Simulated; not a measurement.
The numbers below are computed, except where a source is named.
Q: Rg I, 111 electrons, occupied as [Rn] 5f14 6d10 7s1 (a chosen configuration; the ground configuration is not known). Code: a radial shooting solver on a logarithmic mesh with Libxc functionals. Model: Dirac Kohn-Sham, PBE, spin-unpolarised, spherical densities, point nucleus.

Spin-orbit splittings of the eigenvalues, e(l+1/2) - e(l-1/2), with zeta = 2 splitting/(2l+1) and mean radii in bohr:

shell  occ.  splitting (eV)  zeta (eV)  <r> j=l-1/2  <r> j=l+1/2
2p        6           10360       6904      0.03180      0.04509
3p        6            2500       1667       0.1002       0.1239
3d       10           429.2      171.7       0.1056       0.1121
4p        6           709.3      472.8       0.2282       0.2716
4d       10           114.9      45.95       0.2631       0.2746
4f       14           33.64      9.613       0.2540       0.2594
5p        6           201.1      134.1       0.4696       0.5553
5d       10           28.42      11.37       0.5889       0.6148
5f       14           5.815      1.662       0.7236       0.7414
6p        6               ?          ?        1.022        1.267
6d       10           2.718      1.087        1.762        1.946

Estimate the 6p splitting.

A: 40.20 eV (zeta = 26.80 eV).

The calculation behind this took 0.26 s on one thread (processor not recorded).
